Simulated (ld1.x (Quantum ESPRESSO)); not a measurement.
How hard is this Am (Z = 95) PAW potential?

* Element: americium (Am)
* Generator: ld1.x (Quantum ESPRESSO) 7.5
* Type: PAW
* Functional: revPBE
* Relativity: scalar-relativistic
* Frozen core: [Xe] 4f14 5d10 5f7
* Valence charge: 10
* Reference configuration: 6s2 6p6 6d0 7s2 7p0
* Partial waves: 6s (bound): rcut 1.95, rcutus 2.70 bohr; 7s (bound): rcut 1.95, rcutus 2.70 bohr; 6p (bound): rcut 2.65, rcutus 3.00 bohr; 7p (bound, empty): rcut 2.65, rcutus 3.00 bohr; 6d (bound, empty): rcut 3.70, rcutus 4.45 bohr; 6d channel at 0.25 Ry: rcut 3.70, rcutus 4.45 bohr
* Local potential: all-electron potential smoothed inside 3.25 bohr (lloc = -2)
* Core correction: Bessel-smoothed model core inside 1.45 bohr
* Augmentation charge: PSQ, inside the norm-conserving radii

The pseudo-atom Hamiltonian at the reference potential is diagonalised in spherical Bessel functions j_l(qr) that vanish at 20 bohr, with q² up to the cutoff. All-electron valence levels (Ry): 6s -3.7333, 7s -0.2799, 6p -1.6784, 7p -0.0680, 6d -0.0824.

Problem. How do the lowest levels (Ry) of each channel move with the cutoff, and are there ghosts?

Solution.

| cutoff (Ry) | s #1 | s #2 | s #3 | p #1 | p #2 | p #3 | d #1 | d #2 | f #1 | f #2 | Σ f·Δε (mRy) |
| --- | --- | --- | --- | --- | --- | --- | --- | --- | --- | --- | --- |
| 8 | -3.7327 | -0.2508 | 0.0008 | -1.6767 | -0.0550 | 0.0584 | -0.0823 | 0.0502 | 0.0903 | 0.2044 | 70.1 |
| 10 | -3.7329 | -0.2689 | -0.0022 | -1.6781 | -0.0591 | 0.0559 | -0.0823 | 0.0502 | 0.0903 | 0.2044 | 25.1 |
| 12 | -3.7331 | -0.2778 | -0.0036 | -1.6782 | -0.0645 | 0.0528 | -0.0823 | 0.0502 | 0.0903 | 0.2044 | 6.7 |
| 15 | -3.7333 | -0.2796 | -0.0039 | -1.6784 | -0.0677 | 0.0511 | -0.0823 | 0.0502 | 0.0903 | 0.2044 | 1.3 |
| 18 | -3.7333 | -0.2797 | -0.0039 | -1.6784 | -0.0677 | 0.0510 | -0.0823 | 0.0502 | 0.0903 | 0.2044 | 0.8 |
| 21 | -3.7333 | -0.2798 | -0.0039 | -1.6784 | -0.0678 | 0.0510 | -0.0823 | 0.0502 | 0.0903 | 0.2044 | 0.5 |
| 25 | -3.7333 | -0.2799 | -0.0039 | -1.6784 | -0.0679 | 0.0510 | -0.0823 | 0.0502 | 0.0903 | 0.2044 | 0.2 |
| 400 | -3.7333 | -0.2800 | -0.0039 | -1.6784 | -0.0679 | 0.0509 | -0.0824 | 0.0502 | 0.0903 | 0.2044 | 0.0 |

Result: no extra level below or beside the all-electron valence levels (s, p, d, f tested); 10 mRy is reached at 12 Ry and 1 mRy at 18 Ry.

Test run stopped at test 1 of 7 (negative rho).

Time and hardware: the run behind this took 2 s (wall time) on one thread (processor not recorded).
